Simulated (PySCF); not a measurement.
Predicted microwave data (PBE0/pcSseg-1 in PySCF (dipole) on a GFN2-xTB geometry, gas phase) for one isomer of C8H11ClO:

| Quantity | Value |
| --- | --- |
| Rotational constants | A = 1987, B = 654.1, C = 604.5 MHz |
| Dipole components | \|μa\| = 3.25 D, \|μb\| = 1.86 D, \|μc\| = 0.13 D |
| Inertial defect | -190.96 u·Å² |
| κ | -0.93 |

Task: Which structure is it? (One computed conformer of each.)
A. `[CH2:1]=[CH:2][C@@H:3]1[CH2:4][C@:5]1([CH2:6][CH3:7])[C:8](=[O:9])[Cl:10]` with C1–C2–C3–C4 -151°, C4–C5–C6–C7 134°, C4–C5–C8–O9 -26°
B. `[CH2:1]=[CH:2][C@@:3]1([CH2:4][CH3:5])[CH2:6][C@H:7]1[C:8](=[O:9])[Cl:10]` with C1–C2–C3–C4 16°, C2–C3–C4–C5 70°, C6–C7–C8–O9 21°
C. `[CH2:1]=[C:2]([Cl:3])[CH2:4][C@@:5]12[CH2:6][CH2:7][CH2:8][C@@H:9]1[O:10]2` with C1–C2–C4–C5 117°, C2–C4–C5–C6 -59°, C4–C5–C6–C7 169°, C5–C6–C7–C8 -30°, C6–C7–C8–C9 31°, C7–C8–C9–O10 44°

Result: B. It is C=C[C@@]1(CC)C[C@H]1C(=O)Cl, a near-prolate asymmetric top, point group C1. The candidates at the same level (rigid rotor, commonest isotopes):

| SMILES | A (MHz) | B (MHz) | C (MHz) | μa (D) | μb (D) | μc (D) | Δ (u·Å²) | point group | rotor |
| --- | --- | --- | --- | --- | --- | --- | --- | --- | --- |
| C=C(Cl)C[C@@]12CCC[C@@H]1O2 | 1968 | 813.3 | 754.8 | 0.71 | 0.61 | 1.22 | -208.71 | C1 | near-prolate asymmetric top |
| C=C[C@@H]1C[C@]1(CC)C(=O)Cl | 1494 | 876.3 | 730.9 | 1.39 | 2.88 | 0.94 | -223.58 | C1 | asymmetric top |
| C=C[C@@]1(CC)C[C@H]1C(=O)Cl | 1987 | 654.1 | 604.5 | 3.25 | 1.86 | 0.13 | -190.96 | C1 | near-prolate asymmetric top |

`C=C(Cl)C[C@@]12CCC[C@@H]1O2` has C 25 % too high; `C=C[C@@H]1C[C@]1(CC)C(=O)Cl` has B 34 % too high. No structure here is proved a minimum.

Timing: 3 timed runs behind this (PBE0/pcSseg-1 NMR shielding; inputs of 21 atoms) took 52 s to 2.5 min of wall time each, on one thread of Arm Neoverse V1 (where recorded). Some hosts were shared with other jobs.
